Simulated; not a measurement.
Program: an electronic-structure code.

Input:

```yaml
crystal:
  periodic: [false, false, false]
  atoms:
    - { symbol: B, position_ang: [-0.06696, 0.358384, 0.257547] }
    - { symbol: C, position_ang: [-0.089354, 0.480089, 1.828827] }
    - { symbol: H, position_ang: [-1.075367, 0.324253, 2.286508] }
    - { symbol: H, position_ang: [0.60954, -0.241622, 2.27372] }
    - { symbol: H, position_ang: [0.270421, 1.4704, 2.140692] }
    - { symbol: H, position_ang: [0.941942, 0.507491, -0.371456] }
    - { symbol: "N", position_ang: [-1.229214, 0.056346, -0.476637] }
    - { symbol: H, position_ang: [-2.148162, -0.00974, -0.055535] }
    - { symbol: H, position_ang: [-1.252515, 0.037557, -1.487759] }
    - { symbol: O, position_ang: [-0.027802, -2.839808, 0.119838] }
    - { symbol: H, position_ang: [-0.528091, -2.060842, -0.178966] }
    - { symbol: H, position_ang: [-0.309737, -2.948909, 1.039922] }
basis:
  gaussian: { orbitals: "6-31G*" }
hamiltonian:
  xc: b3lyp
neb:
  order_check: false
  images: 5
  f_tol: 0.03
  max_iterations: 8
  spring: 0.5
  final_atoms:
    - { symbol: B, position_ang: [-0.2232458, -0.75451079, -1.29788279] }
    - { symbol: C, position_ang: [0.13615966, -0.1451902, 3.1501491] }
    - { symbol: H, position_ang: [-0.65190391, -0.73085963, 3.63312656] }
    - { symbol: H, position_ang: [1.04877828, -0.20955719, 3.7487908] }
    - { symbol: H, position_ang: [-0.17843781, 0.90034824, 3.08119645] }
    - { symbol: H, position_ang: [0.75046891, -0.6554875, -1.98442679] }
    - { symbol: "N", position_ang: [-1.38558348, -0.03189901, -1.6390552] }
    - { symbol: H, position_ang: [-2.2539913, -0.04493026, -1.12054942] }
    - { symbol: H, position_ang: [-1.41363496, 0.56990824, -2.44915875] }
    - { symbol: O, position_ang: [-0.12500193, -1.58911312, -0.2072624] }
    - { symbol: H, position_ang: [-0.94061491, -1.63751102, 0.31324823] }
  initial_path: idpp
```

Launched with:

```bash
$ dft run input.yaml --threads 1 --pin off --max-ram 2048MiB --backend cpu --events-out ev --progress --plain --runs-dir out
```

Q: Does this input run?

A: The program refused the input.

```
Error: invalid value for `neb.final_atoms`: lists 11 atoms but crystal.atoms has 12 — the final endpoint must contain the same atoms in the same order
```

Run time: the B3LYP/6-31G* path search behind this (12 atoms in its input) lasted 0.02 s of wall time on one thread of Arm Neoverse V2. The host was shared with other jobs. The program was a development build.
